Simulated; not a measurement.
The numbers below are computed, except where a source is named.
Neutral plutonium, 94 electrons, occupied as [Rn] 5f6 6d1 7s1 (not the ground configuration). Level of theory: Dirac Kohn-Sham, PBE, spin-unpolarised, spherical densities, point nucleus; open shells fill j = l - 1/2 first (a radial shooting solver on a logarithmic mesh with Libxc functionals).

X-ray form factor f0, the Fourier transform of the density (f0(0) = 94):

| sin(theta)/lambda (1/angstrom) | f0 (electrons) |
|---|---|
| 0.05 | 92.340 |
| 0.1 | 88.529 |
| 0.15 | 83.982 |
| 0.2 | 79.266 |
| 0.25 | 74.654 |
| 0.3 | 70.325 |
| 0.4 | 62.782 |
| 0.5 | 56.575 |
| 0.6 | 51.335 |
| 0.8 | 42.885 |
| 1 | 36.451 |
| 1.25 | 30.237 |
| 1.5 | 25.276 |
| 2 | 18.342 |

Timing: the calculation behind this took 0.23 s (wall time) on one thread of Arm Neoverse V2. The host was shared, so the time is rough.
